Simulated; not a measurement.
The same path of C3H5BSi (10 atoms, charge 0, multiplicity 1) was run 3 times with different band settings. Lost on the way: B1–C3, C3–Si5, C4–H8. Made: C3–H8.

These are results of UKS PBE-D4/def2-SVP, not measurements.

Relaxed end points:

```xyz
10
Properties=species:S:1:pos:R:3
B -0.864 0.404 -0.865
C -0.604 -0.920 -1.365
C 0.200 -0.750 -0.236
C 1.066 -0.838 0.817
Si 0.381 0.807 1.001
H -1.455 1.451 -0.972
H -0.762 -1.727 -2.085
H 1.721 -1.642 1.166
H -0.715 1.120 1.978
H 1.115 2.042 0.565
```

```xyz
10
Properties=species:S:1:pos:R:3
B -0.826 0.504 -0.731
C -0.447 -0.959 -0.825
C 0.565 -1.367 0.126
C 1.218 -0.201 0.373
Si 0.105 1.248 0.889
H -1.219 1.190 -1.655
H -0.625 -1.599 -1.713
H 0.882 -2.388 0.402
H -0.321 0.918 2.292
H 0.750 2.602 0.845
```

Common settings: spring 5.0 eV/Å²; optimiser quadratic models (default); force threshold 0.05 eV/Å; end points relaxed.

| run | movable images | climbing image | start path | iteration limit |
| --- | --- | --- | --- | --- |
| 1 | 5 | yes | through a guess of the saddle point | 60 |
| 2 | 8 | no | through a guess of the saddle point | 46 |
| 3 | 5 | yes | straight line | 60 |

What does each run give, and how far can it be trusted?

Run 1: converged after 16 iterations, highest image 2.541 eV above the first end. Neighbouring images differ by up to 1.5 eV, so the band resolves the path poorly. A vibrational analysis at the climbing image gives one clearly imaginary mode, 1052i cm⁻¹: a first-order saddle point.
Run 2: converged after 12 iterations, highest image 2.219 eV above the first end. Neighbouring images differ by up to 1.3 eV, so the band resolves the path poorly. No image climbed, so the highest image needn't sit at the top of the path.
Run 3: converged after 15 iterations, highest image 2.541 eV above the first end. Neighbouring images differ by up to 1.5 eV, so the band resolves the path poorly. Another band between the same ends (5 images) ends at a top of the same energy, where a vibrational analysis finds 1 clearly imaginary mode.
The orbitals were unrestricted but ended closed-shell.

Wall-clock times: PBE-D4/def2-SVP relaxation (2 runs, 10 atoms), 64 s each; PBE-D4/def2-SVP vibrational analysis, 92 s; PBE-D4/def2-SVP path search (3 runs, 10 atoms), 3.8 to 5.2 min each. They ran on 2 threads of AMD EPYC 7R43 (Zen 3). Launch command: `dft run input.yaml --threads 2 --pin off --max-ram 3072MiB --backend cpu --events-out ev --progress --plain --runs-dir out`. This isn't a like-for-like benchmark. The hosts were shared, and the program was a development build.
